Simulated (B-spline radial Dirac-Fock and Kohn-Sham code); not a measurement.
# The free nobelium atom: differential elastic cross section for electrons at 1.5 keV

These are calculated numbers from a radial finite-basis atomic code; the model is relativistic (Dirac) partial waves in the static field of the Dirac-Fock atom with Furness-McCarthy exchange, without polarisation or absorption potentials.

The run's input, task.json:

```json
{"items": [{
  "Z": 102,
  "q": 0,
  "cfg": [[1, 0, 2], [2, 0, 2], [2, 1, 6], [3, 0, 2], [3, 1, 6], [3, 2, 10], [4, 0, 2], [4, 1, 6], [4, 2, 10], [4, 3, 14], [5, 0, 2], [5, 1, 6], [5, 2, 10], [5, 3, 14], [6, 0, 2], [6, 1, 6], [7, 0, 2]],
  "A": 259,
  "rrms": 5.8989,
  "do": "elastic",
  "energies": [[1500, 0]],
  "theta": [0, 1, 2, 3, 5, 7, 10, 15, 20, 25, 30, 40, 50, 60, 70, 80, 90, 100, 110, 120, 130, 140, 150, 160, 170, 180]
}]}
```

Run with: `python xray2_run.py task.json out`

```
θ (°)  dσ/dΩ (Å²/sr)  Sherman function
    0           75.3             0.000
    1           69.7             0.000
    2           56.2             0.000
    3           41.2             0.000
    5           20.0             0.000
    7           10.2             0.000
   10           4.27            -0.002
   15           1.26            -0.010
   20          0.552            -0.017
   25          0.319            -0.006
   30          0.211             0.027
   40          0.116             0.085
   50         0.0604             0.002
   60         0.0282            -0.260
   70         0.0331            -0.091
   80         0.0461             0.142
   90         0.0297             0.320
  100        0.00311             0.833
  110         0.0144            -0.457
  120         0.0555            -0.170
  130         0.0645            -0.088
  140         0.0231            -0.068
  150        0.00491            -0.340
  160         0.0845            -0.048
  170          0.223            -0.018
  180          0.293             0.000
```

The total elastic cross section is 2.67 Å², the first transport cross section 0.569 Å² and the second, weighted with (3/2) sin²θ, 0.560 Å². The mean deflection is ⟨1 − cos θ⟩ = 0.213, and 8.9 % of the collisions scatter beyond 90°.

On this grid of angles the cross section has minima near 60°, 100°, 150°, from interference among the few low partial waves with large phase shifts.
